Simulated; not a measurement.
The gradient vanishes at this geometry of Cu2F2.

```xyz
4

Cu     0.0000     0.0000    -1.2591
Cu     0.0000     0.0000     1.2591
F      1.5381     0.0000     0.0000
F     -1.5381     0.0000     0.0000
```
Charge 0, spin multiplicity 1.

Question: Minimum or saddle, according to B3LYP (VWN5)-D3(BJ)/def2-TZVP, restricted?

Answer: Minimum. Vibrational wavenumbers (cm⁻¹): 116, 127, 239, 287, 384, 433. The finite-difference Hessian keeps the D3 coordination weights fixed.
